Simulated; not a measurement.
Fractional charge and spin in the 6d shell of seaborgium: the spin-up occupation runs from 1 to 2 and the spin-down occupation from 0 to 1; the fullest corner is Sg+, [Rn] 5f14 7s2 6d(up 2, down 1). Calculated with a radial shooting solver on a logarithmic mesh with Libxc functionals: scalar-relativistic Kohn-Sham, LDA (Slater exchange, Perdew-Wang correlation), spin-polarised, spherical densities, finite nucleus; Fermi nuclear charge, rms radius of each element as measured or else 0.836 A^(1/3) + 0.57 fm. Energy (eV) minus the two flat planes that join the four corners (they meet along the diagonal where the two added fractions sum to one electron); zero is where a piecewise linear energy would lie.

down \ up       1    1.25     1.5    1.75       2
0           0.000  -0.983  -1.302  -0.970   0.000
0.25       -0.971  -1.257  -0.893   0.106  -0.874
0.5        -1.286  -0.890   0.141  -0.809  -1.154
0.75       -0.958   0.106  -0.813  -1.129  -0.857
1           0.000  -0.886  -1.170  -0.869   0.000

Corners above the fullest one (they belong to Sg2+ and the next ion): (up 2, down 0) 16.380 eV, (up 1, down 1) 16.943 eV, (up 1, down 0) 43.729 eV. With half an added electron in each spin the energy lies 0.141 eV from the planes, and with half an added electron in spin up alone -1.302 eV. The planes are only a guide here: the flat-plane condition holds for ground states with one frontier orbital, while this shell is degenerate and averaged over m.

Cost: 25 timed runs behind this took 0.37 to 0.39 s of wall time each (median 0.38 s), on one thread (processor not recorded).
